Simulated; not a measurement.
Reaction (formal exchange of groups at the Si–C bond): `C=C[SiH3]` + `CO[Si](O)(O)O[SiH3]` → `O[Si](O)([SiH3])O[SiH3]` + `C=COC`

Program: an electronic-structure code. Geometries: PBE0-D4/def2-TZVP. ΔE: electronic, gas phase. CCSD(T)/CBS is the MP2 limit (def2-TZVPP, def2-QZVPP) plus CCSD(T) − MP2 in def2-TZVPP, frozen cores. Functionals use def2-TZVPP. Each species was taken in one conformer, which may not be the lowest.

`C=C[SiH3]`:

Z-matrix (Å, degrees):
```
Si
C 1 1.859
H 1 1.488 2 110.8
H 1 1.487 2 109.0 3 -120.3
H 1 1.488 2 110.8 3 119.3
C 2 1.330 1 123.1 3 120.2
H 2 1.089 1 118.8 3 -59.8
H 6 1.087 2 122.2 1 -180.0
H 6 1.087 2 121.7 1 0.0
```

`CO[Si](O)(O)O[SiH3]`:

Cartesian coordinates in Å:
```
C -0.490 1.513 1.753
O 0.725 1.120 1.153
Si 0.832 0.260 -0.223
O 0.359 1.063 -1.560
O 2.400 -0.140 -0.399
O -0.160 -1.016 -0.111
Si -1.069 -2.033 -1.019
H -1.047 2.199 1.107
H -0.257 2.025 2.688
H -1.121 0.646 1.973
H 0.972 1.701 -1.926
H 2.899 -0.288 0.406
H -1.304 -3.262 -0.222
H -0.368 -2.387 -2.280
H -2.374 -1.400 -1.340
```

`O[Si](O)([SiH3])O[SiH3]`:

Cartesian coordinates in Å:
```
O -0.827 1.390 1.794
Si -0.285 0.148 0.871
O -0.827 -1.236 1.548
Si 2.044 -0.012 0.779
O -0.882 0.382 -0.634
Si -1.024 -0.255 -2.137
H -0.973 2.228 1.353
H -1.693 -1.218 1.963
H 2.601 1.226 0.166
H 2.456 -1.171 -0.058
H 2.619 -0.169 2.141
H 0.274 -0.830 -2.578
H -2.061 -1.318 -2.148
H -1.422 0.836 -3.061
```

`C=COC`:

```xyz
10

C    -0.500    0.031    1.356
C     0.634    0.420    0.782
O     0.979    0.333   -0.514
C     0.026   -0.242   -1.377
H    -1.318   -0.426    0.817
H    -0.618    0.175    2.421
H     1.437    0.876    1.352
H     0.464   -0.234   -2.374
H    -0.200   -1.273   -1.083
H    -0.903    0.339   -1.379
```

CCSD(T)/CBS gives +172.0 kJ/mol.

(1) Another level gave +170.9 kJ/mol. Which?
A. HF/def2-TZVPP
B. PBE0/def2-TZVPP
C. CCSD(T)/def2-TZVPP
D. r2SCAN/def2-TZVPP

Largest T1 diagnostic among the species: 0.013.

Answers

(1) C. CCSD(T)/def2-TZVPP 170.9, r2SCAN 156.3, PBE0 147.2, HF/def2-TZVPP 193.7 kJ/mol.

In def2-TZVPP, CCSD(T) changes the Hartree–Fock value by −22.8 kJ/mol (the triples alone add −5.1 kJ/mol) and MP2 changes it by −16.2 kJ/mol. From PBE to PBE0 (25 % exact exchange), in def2-TZVPP and without D4, ΔE moves by +15.4 kJ/mol.

CCSD(T)/CBS has its own doubt, a few kJ/mol and more with outer-core shells, so smaller differences from it don't rank the levels.

Wall-clock times of runs on species here (9 to 15 atoms): PBE0-D4/def2-TZVPP single point (4 runs), 1.9 to 3.3 s each on 2 threads, plus one NVIDIA H100 GPU for 2 of the runs; MP2/def2-QZVPP single point (4 runs), 4.8 to 31 s each on 2 threads, plus one NVIDIA H100 GPU for 2 of the runs; CCSD(T)/def2-TZVPP single point (4 runs), 11 s to 2 min each on 2 threads, plus one NVIDIA H100 GPU for 2 of the runs; PBE0-D4/def2-TZVP relaxation (4 runs), 13 s to 2.6 min each on 2 threads, plus one NVIDIA H100 GPU for 2 of the runs; PBE0-D4/def2-TZVP vibrational analysis (2 runs), 65 s to 2.3 min each on 2 threads. The processor was AMD EPYC 7R13 (where recorded). Some hosts and some GPUs were shared with other jobs. The program was a development build.
